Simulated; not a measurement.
Gas-phase electronic energies from the program, PBE0-D4/def2-TZVP geometries. CCSD(T)/CBS is the MP2 limit (def2-TZVPP, def2-QZVPP) plus CCSD(T) − MP2 in def2-TZVPP, frozen cores. DFT in def2-TZVPP. Elements past krypton have def2 core potentials. For Te outer-core shells are correlated without core-valence functions, which leaves a few kJ/mol of doubt a bond. Each species was taken in one conformer, which may not be the lowest.

Consider the substitution at a C–B bond: `NCB[TeH]` + ethanol → `CCOCN` + `B[TeH]`.

```csv
species,ωB97M-V energy (Eh)
`NCB[TeH]`,-389.28888
`CCO`,-155.02780
`CCOCN`,-249.68596
`B[TeH]`,-294.61785
```

Work out ΔE.

ΔE = (-249.68596) + (-294.61785) − (-389.28888) − (-155.02780) = 0.01287 Eh = +33.8 kJ/mol. CCSD(T)/CBS gives +36.9 kJ/mol.

Largest T1 diagnostic among the species: 0.015.

In def2-TZVPP, CCSD(T) changes the Hartree–Fock value by +8.5 kJ/mol (the triples alone add −0.5 kJ/mol) and MP2 changes it by +13.2 kJ/mol.

Wall-clock time of a run on species here: CCSD(T)/def2-QZVPP single point, 7.5 min. It ran on 2 threads of Arm Neoverse V1. Shared host; development build.
